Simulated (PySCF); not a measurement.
In2(mu-Cl)2(F)4 (Cl2F4In2), SMILES [Cl][In]([F])[F].[F][In]([F])[Cl] (of the two monomers; the molecule is their bridged dimer), neutral, multiplicity 1. Atoms are numbered in the order given.

```xyz
8

In     0.0000     0.0000     1.8094
In     0.0000     0.0000    -1.8094
Cl    -1.7806     0.0000     0.0000
F      0.0000     1.7465     2.6618
F      0.0000    -1.7465     2.6618
Cl     1.7806     0.0000     0.0000
F      0.0000     1.7465    -2.6618
F      0.0000    -1.7465    -2.6618
```

Coordinates come from a B3LYP-D3(BJ)/def2-SVP optimisation. The isomer is the one that the SMILES or the coordinates give; other isomers of the formula were not compared. The def2 effective core potentials stand for the cores of In; spin–orbit coupling is left out.

Method: B3LYP-D3(BJ)/def2-SVP in PySCF.

Frequencies are harmonic and unscaled.

Computed normal modes with their intensities:
```json
[
 {"mode": "1", "ν (cm⁻¹)": "22", "IR (km/mol)": "0.9", "moving atoms (share of kinetic energy)": "F 67 %, Cl 32 %"},
 {"mode": "2", "ν (cm⁻¹)": "65", "IR (km/mol)": "0.0", "moving atoms (share of kinetic energy)": "F 100 %"},
 {"mode": "3", "ν (cm⁻¹)": "78", "IR (km/mol)": "0.0", "moving atoms (share of kinetic energy)": "F 70 %, In 30 %"},
 {"mode": "4", "ν (cm⁻¹)": "85", "IR (km/mol)": "0.0", "moving atoms (share of kinetic energy)": "F 57 %, In 36 %"},
 {"mode": "5", "ν (cm⁻¹)": "93", "IR (km/mol)": "0.0", "moving atoms (share of kinetic energy)": "Cl 51 %, F 49 %"},
 {"mode": "6", "ν (cm⁻¹)": "105", "IR (km/mol)": "0.0", "moving atoms (share of kinetic energy)": "F 56 %, In 43 %"},
 {"mode": "7", "ν (cm⁻¹)": "118", "IR (km/mol)": "83.2", "moving atoms (share of kinetic energy)": "F 84 %, In 14 %"},
 {"mode": "8", "ν (cm⁻¹)": "125", "IR (km/mol)": "13.6", "moving atoms (share of kinetic energy)": "Cl 49 %, F 34 %, In 17 %"},
 {"mode": "9", "ν (cm⁻¹)": "128", "IR (km/mol)": "46.6", "moving atoms (share of kinetic energy)": "F 79 %, In 11 %, Cl 10 %"},
 {"mode": "10", "ν (cm⁻¹)": "143", "IR (km/mol)": "0.0", "moving atoms (share of kinetic energy)": "F 48 %, In 46 %"},
 {"mode": "11", "ν (cm⁻¹)": "220", "IR (km/mol)": "0.0", "moving atoms (share of kinetic energy)": "Cl 85 %, F 8 %"},
 {"mode": "12", "ν (cm⁻¹)": "258", "IR (km/mol)": "88.0", "moving atoms (share of kinetic energy)": "Cl 79 %, In 20 %"},
 {"mode": "13", "ν (cm⁻¹)": "281", "IR (km/mol)": "68.2", "moving atoms (share of kinetic energy)": "Cl 71 %, In 28 %"},
 {"mode": "14", "ν (cm⁻¹)": "286", "IR (km/mol)": "0.0", "moving atoms (share of kinetic energy)": "Cl 86 %, In 13 %"},
 {"mode": "15", "ν (cm⁻¹)": "600", "IR (km/mol)": "81.4", "moving atoms (share of kinetic energy)": "F 95 %"},
 {"mode": "16", "ν (cm⁻¹)": "605", "IR (km/mol)": "0.0", "moving atoms (share of kinetic energy)": "F 94 %"},
 {"mode": "17", "ν (cm⁻¹)": "651", "IR (km/mol)": "0.0", "moving atoms (share of kinetic energy)": "F 79 %, In 21 %"},
 {"mode": "18", "ν (cm⁻¹)": "653", "IR (km/mol)": "107.5", "moving atoms (share of kinetic energy)": "F 79 %, In 21 %"}
]
```
